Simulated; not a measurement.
The thallium ion Tl2+, 79 electrons, occupied as [Xe] 4f14 5d10 6s1. Method: scalar-relativistic Kohn-Sham, PBE, spin-unpolarised, spherical densities, finite nucleus; Fermi nuclear charge, rms radius 5.4759 fm; computed with a radial shooting solver on a logarithmic mesh with Libxc functionals.

Normalised radial functions P(r) = r R(r), r in bohr:

| r | 6s |
|---|---|
| 0.001804 | 0.0484 |
| 0.002846 | 0.0630 |
| 0.004491 | 0.0763 |
| 0.007142 | 0.0811 |
| 0.01127 | 0.0642 |
| 0.01778 | 0.0114 |
| 0.02827 | -0.0739 |
| 0.04461 | -0.1253 |
| 0.07038 | -0.0350 |
| 0.1119 | 0.1556 |
| 0.1766 | 0.0800 |
| 0.2787 | -0.2356 |
| 0.4432 | -0.0068 |
| 0.6992 | 0.3905 |
| 1.103 | -0.0995 |
| 1.755 | -0.7401 |
| 2.768 | -0.5922 |
| 4.368 | -0.1633 |
| 6.946 | -0.0104 |

6s: eigenvalue -25.360 eV, 5 radial nodes at r = 0.0190, 0.0767, 0.197, 0.446, 1.04 bohr, <r> = 2.27 bohr, 90 % of the charge inside 3.29 bohr.

Run time: the run behind this took 0.15 s of wall time on one thread (processor not recorded).
